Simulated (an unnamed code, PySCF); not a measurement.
Molecule: CH$_{7}$N$_{2}$Si, net charge 0, doublet state. SMILES: C[Si](N)N
Structure (B3LYP-D3(BJ)/def2-TZVP (unnamed code) minimum search):
```
Si
N 1 1.7223
H 2 1.0050 1 123.32
H 2 1.0086 3 113.12 1 168.77
N 1 1.7334 2 105.34 3 147.65
H 5 1.0089 1 119.89 2 -59.76
H 5 1.0090 6 110.72 1 145.97
C 1 1.8885 2 114.71 3 -96.86
H 8 1.0907 1 110.55 2 60.85
H 8 1.0922 9 107.96 1 -122.03
H 8 1.0944 9 108.36 10 -117.70
```
Charge 0, spin multiplicity 2.

Quantity: size of the dipole moment, in D. Terms: no spin-orbit coupling; LANL2DZ with its own core potentials from Na on; non-relativistic; six Cartesian d functions in 6-31G* and its kin unless marked 5d; no dispersion term unless named; UHF or UKS for open shells. Ab initio and DFT rows: single points at B3LYP-D3(BJ) geometries (unnamed code).

```json
[
 {"level": "SVWN5/6-31G*", "program": "unnamed code", "size of the dipole moment (D)": "1.27"},
 {"level": "PBE/LANL2DZ", "program": "unnamed code", "size of the dipole moment (D)": "1.01"},
 {"level": "PBE/6-31G*", "program": "unnamed code", "size of the dipole moment (D)": "1.20"},
 {"level": "BP86/def2-SVP", "program": "PySCF", "size of the dipole moment (D)": "1.19"},
 {"level": "BP86/6-31G* (5d)", "program": "PySCF", "size of the dipole moment (D)": "1.21"},
 {"level": "B3LYP/3-21G", "program": "unnamed code", "size of the dipole moment (D)": "1.23"},
 {"level": "B3LYP/6-31G*", "program": "unnamed code", "size of the dipole moment (D)": "1.08"}
]
```

No value to compare with is used here. The 7 habitual levels span 1.01 (PBE/LANL2DZ) to 1.27 D (SVWN5/6-31G*).

The levels are drawn from those run, B3LYP/6-31G* more often than the rest, none by its result; left out are runs that failed, that the program found above a lower state of the same kind, or whose <S^2> lies over 0.5 above the pure value.
